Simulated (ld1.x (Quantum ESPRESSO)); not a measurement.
**Building the TM potential for Au (PBE, scalar-relativistic).**

Au (Z = 79), norm-conserving Troullier–Martins (Kleinman–Bylander form), made with ld1.x (Quantum ESPRESSO) 7.5 (PBE, scalar-relativistic). Core [Kr] 4d10, reference 4f14 5s2 5p6 5d10 6s0 6p0 (charge +1). Waves: 5p (bound): rc 1.15 bohr; 5d (bound): rc 1.95 bohr; 4f (bound): rc 0.70 bohr; 5s (bound): rc 0.95 bohr. Local part: the s channel. Core correction: none.

All-electron outer shells of the reference configuration (PBE, scalar-relativistic, ld1.x):

| shell | level (eV) | outermost node (bohr) | outermost maximum (bohr) |
| --- | --- | --- | --- |
| 4p | -554.87 | 0.22 | 0.40 |
| 4d | -334.36 | 0.20 | 0.41 |
| 5s | -116.88 | 0.48 | 0.84 |
| 4f | -89.58 | – | 0.37 |
| 5p | -68.34 | 0.52 | 0.96 |
| 5d | -15.33 | 0.56 | 1.21 |
| 6s | -13.21 | 1.11 | 2.24 |
| 6p | -6.71 | 1.31 | 3.06 |

Problem. Does the generator finish with these settings?

Solution. No. ld1.x (Quantum ESPRESSO) 7.5 stopped with "run_pseudo: Errors in PS-KS equation": the pseudo-atom solver did not find the valence states with the expected number of nodes, which is the usual sign of a ghost state.

Time and hardware: the run behind this lasted 0.46 s of wall time on one thread (processor not recorded).
